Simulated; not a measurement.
Li III, configuration 1s0.75 2p0.25 (fractional occupations, a model configuration).

All-electron calculation, scalar-relativistic Kohn-Sham, XLYP, spin-polarised, spherical densities, point nucleus; open shells are filled with parallel spins first. Program: a radial shooting solver on a logarithmic mesh with Libxc functionals.

Energy parts (eV):
total: -100.584
kinetic: 100.608
electron-nucleus: -199.982
Hartree: 18.248
exchange-correlation: -19.458

Orbitals (lengths in bohr, moments of r in powers of bohr; <r^-3> diverges for s and p1/2; r(max) is where P^2 peaks):
\begin{tabular}{lrrrr}
orbital & occ. & eigenvalue (eV) & <r^-3> & r(max) \\ \hline
1s up & 0.75 & -109.6888 & - & 0.3266 \\
2s up & 0 & -21.8704 & - & 1.858 \\
2p up & 0.25 & -20.4008 & 0.8361 & 1.501 \\
\end{tabular}

The highest occupied level is 2p up at -20.401 eV. The configuration is held as typed, so some empty levels lie below it. Summed over all electrons, <r^2> = 1.341 bohr^2, which gives a Langevin (diamagnetic) susceptibility term of -1.06 x 10^-6 cm^3/mol.

Run on one thread of a shared host, so times are rough (Intel(R) Xeon(R) Platinum 8488C): 0.06 s of CPU time, 0.06 s wall, 12 iterations on 2476 mesh points.
